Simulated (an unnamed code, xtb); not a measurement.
One start, two levels: Ge2H6O2 (intended: SMILES [OH][GeH2][GeH2][OH]), flat 2D drawing with 0.05 A of noise.

```xyz
10

O     -0.7503    -1.8693     2.1794
Ge    -0.3125    -0.6525     0.7555
Ge     0.2550     0.6508    -0.7103
O      0.8270     1.8578    -2.1497
H     -0.1457    -2.5156     2.4327
H      1.1630    -1.3918     0.7250
H     -1.7730     0.0645     0.7759
H      1.6876     0.0374    -0.7484
H     -1.0984     1.2198    -0.7385
H      0.1471     2.5991    -2.5215
```
Charge 0, spin multiplicity 1.

With GFN2-xTB (xtb) the first stationary point (minimum of the loosely bound pieces) lies 135.8 kcal/mol below the start; it ends as a complex of Ge2H4O2 + H2 (closest contact H6···H7 2.4 Å), SMILES [H]/[Ge]([OH])=[GeH]/[OH].[H][H]; point group C1.

Q: What does PBE0/def2-TZVP, restricted (unnamed code) give from the same start?

A: A different structure: the first stationary point (minimum) lies 186.2 kcal/mol below the start; the intended bonds are there; point group C2.
Distances (Å): O1–Ge2 1.789, O1–H5 0.960, Ge2–Ge3 2.424, Ge2–H6 1.546, Ge2–H7 1.543, Ge3–O4 1.789, Ge3–H8 1.543, Ge3–H9 1.546, O4–H10 0.960; angles (°): Ge2–O1–H5 112.5, O1–Ge2–Ge3 104.9, O1–Ge2–H6 109.1, O1–Ge2–H7 109.7, Ge3–Ge2–H6 111.8, Ge3–Ge2–H7 112.4, H6–Ge2–H7 108.8, Ge2–Ge3–O4 104.9, Ge2–Ge3–H8 112.4, Ge2–Ge3–H9 111.8, O4–Ge3–H8 109.7, O4–Ge3–H9 109.1, H8–Ge3–H9 108.8, Ge3–O4–H10 112.4. GFN2-xTB: Distances between the pieces and their soft modes are only loosely converged.
PBE0: Another start of this set ends 1.66 kcal/mol lower at this level (same bonds; that end against this one: sorted bond angles differing by up to 9°; O–Ge–Ge–O torsions 9° against 87°; C1). Bonds are judged by distance (1.2 times the sum of covalent radii, 1.32 for bridging hydrogen, 1.5 where pieces are held stiffly; atoms across a flat four-ring of two O, N, S or halogen bridges, and doubly bridged s-block atoms, are not joined).
